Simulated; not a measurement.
Reaction (redistribution): `C#C[Si](C)(C)Cl` + `N#C[SiH2]P` → `C[Si](C)(P)Cl` + `C#C[SiH2]C#N`

Calculated with an electronic-structure code (gas phase, PBE0-D4/def2-TZVP geometries, no zero-point term in ΔE). CBS: MP2 limit from def2 TZ/QZ plus the TZ coupled-cluster correction, frozen cores. Each species was taken in one conformer, which may not be the lowest.

| level | ΔE (eV) |
| --- | --- |
| HF/def2-QZVPP | 0.09 |
| SCS-MP2/def2-QZVPP | 0.06 |

Question: What does CCSD(T)/CBS give? (An estimate is asked.)

Answer: The calculation gave: +0.07 eV. The listed levels differ from it by 0.02, -0.01 eV.

Largest T1 diagnostic among the species: 0.014.

CCSD(T)/CBS has its own doubt, a few kJ/mol and more with outer-core shells, so smaller differences from it don't rank the levels.

Wall-clock times of runs on species here: PBE0-D4/def2-TZVP vibrational analysis (3 runs), 1.8 to 2.3 min each. They ran on 2 to 4 threads of various Arm Neoverse and Intel Xeon processors. Shared hosts; development build.
